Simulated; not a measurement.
Charge is removed step by step from the 7s level of neutral seaborgium, starting from [Rn] 5f14 6d4 7s2. Method: scalar-relativistic Kohn-Sham, PBE, spin-unpolarised, spherical densities, finite nucleus; Fermi nuclear charge, rms radius 5.97 fm (estimated from 0.836 A^(1/3) + 0.57 fm); computed with a radial shooting solver on a logarithmic mesh with Libxc functionals.

| removed (e) | E - E(0) (eV) | eigenvalue (eV) | E minus straight line (eV) |
|---|---|---|---|
| 0 | 0.000 | -6.845 | 0.000 |
| 0.1 | 0.716 | -7.480 | -0.298 |
| 0.2 | 1.495 | -8.124 | -0.531 |
| 0.3 | 2.340 | -8.777 | -0.700 |
| 0.4 | 3.250 | -9.438 | -0.804 |
| 0.5 | 4.226 | -10.107 | -0.840 |
| 0.6 | 5.270 | -10.784 | -0.810 |
| 0.7 | 6.382 | -11.469 | -0.711 |
| 0.8 | 7.563 | -12.160 | -0.544 |
| 0.9 | 8.813 | -12.859 | -0.307 |
| 1 | 10.133 | -13.563 | 0.000 |

Removing the whole electron costs 10.133 eV by Delta-SCF, against 6.845 eV from minus the eigenvalue at the starting occupation. Slater's transition state (half an electron removed) gives 10.107 eV. Integrating minus the eigenvalue over the occupation (Janak's theorem) gives 10.140 eV. In this scalar-relativistic scheme the density is built from large components alone, so the theorem holds only approximately. The mean slope of the eigenvalue, de/dn, is 6.72 eV per electron.

Cost: 11 timed runs behind this took 0.25 to 0.26 s of wall time each (median 0.26 s), on one thread (processor not recorded).
